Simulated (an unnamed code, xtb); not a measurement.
**Relative energy of two structures of H5NOSn**

We compare I, `[NH2][SnH2][OH]`, a singlet, with II, a singlet given by its coordinates. Both are isolated molecules in the gas phase, relaxed with B3LYP-D3(BJ)/def2-SVP; the shapes shown needn't be the lowest conformers.

I (Å):

```xyz
8

N    -0.7436   -1.4047   -0.4059
O     2.1757   -0.4380   -1.3717
Sn    0.7379   -1.7640   -1.7754
H    -1.4030   -0.6743   -0.6728
H    -1.2780   -2.2348   -0.1500
H     1.2761   -3.3729   -1.4830
H     0.3656   -1.4051   -3.4131
H     2.3028   -0.3497   -0.4164
```

II (Å):

```xyz
8

N    -0.2034   -0.7665   -0.5394
O     1.3282   -1.3709   -2.5619
Sn    1.4939   -2.0677   -0.2401
H    -0.1963    0.1193   -0.0323
H    -1.1308   -1.1787   -0.4304
H     0.4900   -3.4917   -0.7139
H     0.9478   -2.0693   -3.1157
H     0.5386   -0.9034   -2.1333
```

Close contacts (Å): N1–Sn3 2.16, O2–Sn3 2.43, N1–H4 1.02, N1–H5 1.02, O2–H7 0.97, O2–H8 1.01, Sn3–H6 1.81, Sn3–H8 2.42.

**Question.** Estimate E(II) − E(I) at the level CCSD(T)/def2-TZVP.

**Answer.** Too close to call at this level: CCSD(T)/def2-TZVP gives E(II) − E(I) = −0.047 eV.

Level by level:

| level | geometry | E(II) − E(I) (eV) | departure from the last row (eV) | job, with rough time for the two |
| --- | --- | --- | --- | --- |
| B3LYP-D3(BJ)/def2-SVP | B3LYP-D3(BJ)/def2-SVP | −0.640 | −0.593 | optimisation, 60 s |
| HF/def2-TZVP | B3LYP-D3(BJ)/def2-SVP | +0.174 | +0.221 | part of the CCSD(T) run |
| MP2/def2-TZVP | B3LYP-D3(BJ)/def2-SVP | −0.105 | −0.058 | part of the CCSD(T) run |
| CCSD(T)/def2-TZVP | B3LYP-D3(BJ)/def2-SVP | −0.047 |  | single point, 2.1 min |

HF/def2-TZVP puts the two in the other order. The largest departure from CCSD(T)/def2-TZVP is that of B3LYP-D3(BJ)/def2-SVP, 0.593 eV. Levels run at GFN2-xTB geometries aren't shown.

With harmonic frequencies from B3LYP-D3(BJ)/def2-SVP (ideal gas, rigid rotor, one conformer each, 400 K, 1 atm): the zero-point term adds +0.128 eV; ΔH is +0.062 and ΔG +0.102 eV.

The correlated steps freeze 6 core orbitals; the filled d shell of Sn is correlated, in a basis made for valence electrons. Atoms past krypton carry core potentials in the def2 sets and no spin–orbit term is included. Run with the unnamed code; the last row on 1 thread of Arm Neoverse V2 on a shared host.
